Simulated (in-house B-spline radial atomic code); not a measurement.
# The nobelium ion No⁴⁸⁺: [Ar] 3d10 4s2 (4p1/2)1 (4p3/2)4 4d10 4f9 (with a hole in an inner shell)

All numbers are computed (Dirac-Hartree-Fock, average of the jj configuration; Fermi nucleus of rms radius 5.89892 fm) with an all-electron radial atomic-structure program (B-spline basis), not measured.

Screening seen three ways: the hydrogenic charge with the same mean radius, Z_r = [3n² - l(l+1)]/(2<r>), the one with the same energy, Z_e = n√(-2ε), and Slater's rules. Values are occupation-weighted means over j. An effective charge above Z reflects the relativistic contraction of the inner shells.

| shell | electrons | ε (eV) | <r> (bohr) | Z_r | Z_e | Slater |
| --- | --- | --- | --- | --- | --- | --- |
| 1s | 2 | -152560 | 0.01162 | 129.10 | 105.89 | 101.70 |
| 2s | 2 | -31595 | 0.0478 | 125.52 | 96.38 | 97.85 |
| 2p | 6 | -26303 | 0.04584 | 109.06 | 87.94 | 97.85 |
| 3s | 2 | -9839.1 | 0.1247 | 108.24 | 80.68 | 90.75 |
| 3p | 6 | -8356.5 | 0.13 | 96.17 | 74.35 | 90.75 |
| 3d | 10 | -6991.6 | 0.1207 | 86.99 | 68.01 | 80.85 |
| 4s | 2 | -4053 | 0.2624 | 91.46 | 69.04 | 74.60 |
| 4p | 5 | -3479.4 | 0.2846 | 80.82 | 63.97 | 74.60 |
| 4d | 10 | -3013.2 | 0.2867 | 73.24 | 59.53 | 63.85 |
| 4f | 9 | -2576.6 | 0.2676 | 67.27 | 55.05 | 54.20 |

The least bound orbital is 4f7/2 at -2567 eV, while the most diffuse is 4p3/2 (<r> = 0.2912 bohr against 0.2693 bohr): energy order and size order differ. The part-filled 4p shell lies below the filled 4d shell in orbital energy.

For the 1s electron the small component carries 16.3 % of the norm, the zero-frequency Breit interaction raises the level by 734.4 eV, self-energy by 541.3 eV, and vacuum polarisation lowers it by 159.3 eV.

The calculation behind this needed 0.74 s of wall time on one thread (processor not recorded).
